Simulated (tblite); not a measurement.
C$_{2}$H$_{6}$BF$_{3}$O, triplet, at the geometry of the source list (a higher spin typed on purpose: for a closed-shell molecule this is an excited state); GFN1-xTB run with tblite.

Here is a job for tblite.
```
$ tblite run mol.xyz --method gfn1 --charge 0 --spin 2 --efield 0,0,0.1 --json tblite.json --no-restart

# file mol.xyz
13

B     -0.84490000    -0.56930000     1.19510000
F     -0.12640000     0.22900000     2.01150000
F     -0.59430000    -1.87640000     1.32960000
F     -2.13210000    -0.22540000     1.07980000
C      1.11390000    -0.68050000    -0.54940000
O     -0.21590000    -0.20410000    -0.36920000
C     -0.34680000     1.18180000    -0.66980000
H      1.80810000    -0.16810000     0.12210000
H      1.10740000    -1.74470000    -0.32300000
H      1.40880000    -0.52090000    -1.58830000
H     -0.10490000     1.34040000    -1.72240000
H      0.31000000     1.78400000    -0.03640000
H     -1.38290000     1.45430000    -0.47960000
```

**Question.** Predict the main parts of the log of this tblite run.

**Answer.** 
```
xTB calculator
 | screened Coulomb repulsion
 | Coulomb electrostatics
 |  * isotropic Klopman-Ohno-Mataga-Nishimoto electrostatics
 |  * onsite third-order electrostatics
 | DFT-D3(BJ) dispersion correction
 | Interactions (1)
 | [1] electric field

halogen bonding energy    0.0000000000000E+00 Eh
repulsion energy          1.6013160927805E-01 Eh
dispersion energy        -3.9345607064734E-03 Eh
interaction energy        0.0000000000000E+00 Eh
number of electrons       4.4000000000000E+01 e
integral cutoff           2.1261634374110E+01 bohr

------------------------------------------------------------
  cycle        total energy    energy error   density error
------------------------------------------------------------
      1     -28.50533917133  -2.8661536E+01   3.5798489E-01
      2     -28.74811136405  -2.4277219E-01   1.9609656E-01
      3     -28.60608763487   1.4202373E-01   1.1908800E-01
      4     -28.65998572506  -5.3898090E-02   8.4598974E-02
      5     -28.75687692165  -9.6891197E-02   4.3036261E-02
      6     -28.72820562390   2.8671298E-02   4.5527803E-02
      7     -28.74854522550  -2.0339602E-02   4.0414325E-02
      8     -28.77649083685  -2.7945611E-02   2.0229461E-02
      9     -28.77985797957  -3.3671427E-03   1.5850288E-02
     10     -28.78488376402  -5.0257845E-03   5.3378250E-03
     11     -28.78551500303  -6.3123901E-04   9.9468654E-04
     12     -28.78538788418   1.2711884E-04   2.3975927E-03
     13     -28.78547180721  -8.3923026E-05   1.4895592E-03
     14     -28.78550088631  -2.9079100E-05   9.2413154E-04
     15     -28.78551953032  -1.8644007E-05   5.4244418E-05
     16     -28.78551849642   1.0339001E-06   2.1717602E-04
     17     -28.78551949598  -9.9955848E-07   5.0983612E-05
     18     -28.78551954836  -5.2388167E-08   1.2869290E-05
------------------------------------------------------------

electronic energy        -2.8941716596936E+01 Eh
total energy             -2.8785519548365E+01 Eh

Post processing:
 | Mayer-Wiberg bond orders

[Info] JSON dump of results written to 'tblite.json'
```
